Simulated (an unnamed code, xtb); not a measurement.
One start, two levels: H6NSi2 (intended: SMILES [SiH3][N][SiH3]), positions of N2 and Si3 exchanged.

```xyz
9

Si     0.1309     1.2294    -1.1283
N     -0.1337    -1.2313     1.1244
Si    -0.1372    -0.0907    -0.1146
H      0.6196     0.7131    -2.4143
H     -1.1518     1.9190    -1.3143
H      1.1198     2.1468    -0.5522
H      1.0266    -1.0533     2.0072
H     -0.0941    -2.5630     0.5040
H     -1.3802    -1.0700     1.8882
```
Charge 0, spin multiplicity 2.

With GFN2-xTB as run in xtb the first stationary point (minimum) lies 455.7 kcal/mol below the start; it ends as a unit of H3Si2 + H3N held by a long N2···Si3 bond of 2.39 Å; point group Cs.

Question: What does B3LYP (VWN5)/def2-TZVP, unrestricted as run in the unnamed code give from the same start?

Answer: The same H3Si–Si–NH3 arrangement, with a shorter N2–Si3 bond: the first stationary point (minimum) lies 275.0 kcal/mol below the start; it is an isomer of the intended structure (relative to that, lost Si1–N2, Si3–H7, Si3–H8, Si3–H9; formed Si1–Si3, N2–H7, N2–H8, N2–H9); point group Cs.
Bond lengths (Å): Si1–Si3 2.393, Si1–H4 1.489, Si1–H5 1.500, Si1–H6 1.500, N2–Si3 2.106, N2–H7 1.017, N2–H8 1.016, N2–H9 1.017; angles (°): Si3–Si1–H4 110.5, Si3–Si1–H5 114.5, Si3–Si1–H6 114.4, H4–Si1–H5 106.4, H4–Si1–H6 106.5, H5–Si1–H6 103.8, Si3–N2–H7 111.7, Si3–N2–H8 109.1, Si3–N2–H9 111.7, H7–N2–H8 108.1, H7–N2–H9 107.9, H8–N2–H9 108.1, Si1–Si3–N2 89.6. GFN2-xTB: Which piece holds the spin is not read from the run.
GFN2-xTB: This xTB method has no spin polarisation; the multiplicity only sets the occupations.
B3LYP (VWN5): Another start of this set ends 15.1 kcal/mol lower at this level (the intended structure, SMILES [SiH3][N][SiH3]; C1).
B3LYP (VWN5): <S²> = 0.76. Bonds are judged by distance (1.2 times the sum of covalent radii, 1.32 for bridging hydrogen, 1.5 where pieces are held stiffly; atoms across a flat four-ring of two O, N, S or halogen bridges, and doubly bridged s-block atoms, are not joined).
